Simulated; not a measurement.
`O[Si](F)([AlH2])CCl` + H₂ → `O[SiH](F)[AlH2]` + `CCl` at 600 K and 1 bar (hydrogenolysis of the Si–C bond).

Isolated molecules relaxed with PBE0-D4/def2-TZVP; ΔE leaves out vibrations. CCSD(T)/CBS is the MP2 limit (def2-TZVPP, def2-QZVPP) plus CCSD(T) − MP2 in def2-TZVPP, frozen cores. This one scheme is used for every species. One conformer a species, not always the lowest. Close contacts that the SMILES don't draw, and that count in the energies: Cl···Al 2.57 Å in `O[Si](F)([AlH2])CCl`.

| species | CCSD(T)/CBS energy (Eh) | H − E (kJ/mol) | S (J/(mol·K)) |
| --- | --- | --- | --- |
| `O[Si](F)([AlH2])CCl` | -1207.01358 | 235.7 | 515.1 |
| H₂ | -1.17544 | 43.9 | 150.8 |
| `O[SiH](F)[AlH2]` | -708.55508 | 161.1 | 430.3 |
| `CCl` | -499.63220 | 125.0 | 268.9 |

H − E and S are ideal-gas, rigid-rotor, harmonic terms from PBE0-D4/def2-TZVP, for one conformer and one mirror image of each species. For small species the MP2-based limit differs from directly extrapolated CCSD(T) by up to some mEh (0.8 for H₂); such offsets cancel only in part. 1 Eh = 2625.50 kJ/mol, R = 8.31446 J/(mol·K).

Problem. By hand: ΔE, ΔH, ΔS and ΔG.

Solution. ΔE = (-708.55508) + (-499.63220) − (-1207.01358) − (-1.17544) = 0.00174 Eh = 4.6 kJ/mol. Δ(H − E) = 161.1 + 125.0 − 235.7 − 43.9 = 6.5, so ΔH = 11.1 kJ/mol. ΔS = 430.3 + 268.9 − 515.1 − 150.8 = 33.3 J/(mol·K). ΔG = 11.1 − 600 × (33.3)/1000 = -8.9 kJ/mol.

Problem. By hand: the equilibrium constant, and the temperature at which ΔG would vanish if ΔH and ΔS stayed fixed.

Solution. log₁₀ K = −ΔG/(RT ln 10) = 0.8. ΔG = 0 at ΔH/ΔS = 333 K.

TΔS isn't small against ΔH here. A doubt of 5 kJ/mol in ΔE shifts log₁₀ K by 0.4 here. Other conformers and mirror images would add mixing entropy, several J/(mol·K) or more a flexible species. Modes under 60 cm⁻¹, often nearly free rotors, make the harmonic entropy too high. These are equilibria of isolated gas molecules and say nothing of rates. Largest T1 diagnostic: 0.012 (customary marks: 0.02 for closed shells, 0.045 for open ones).

Wall times of runs on species here (2 to 11 atoms): PBE0-D4/def2-TZVPP single point (4 runs), 0.05 to 6 s each on 2 to 4 threads; CCSD(T)/def2-QZVPP single point (2 runs), 0.15 to 28 s each on 2 threads; PBE0-D4/def2-TZVP relaxation (4 runs), 0.15 to 56 s each on 2 to 4 threads; MP2/def2-QZVPP single point (2 runs), 14 to 38 s each on 2 to 4 threads; CCSD(T)/def2-TZVPP single point (4 runs), 0.1 s to 7 min each on 2 to 4 threads; PBE0-D4/def2-TZVP vibrational analysis (4 runs), 0.15 s to 4.8 min each on 2 to 4 threads. They ran on Arm Neoverse V1 or Arm Neoverse V2 (where recorded). Some hosts were shared, so the times are rough. The program was a development build.
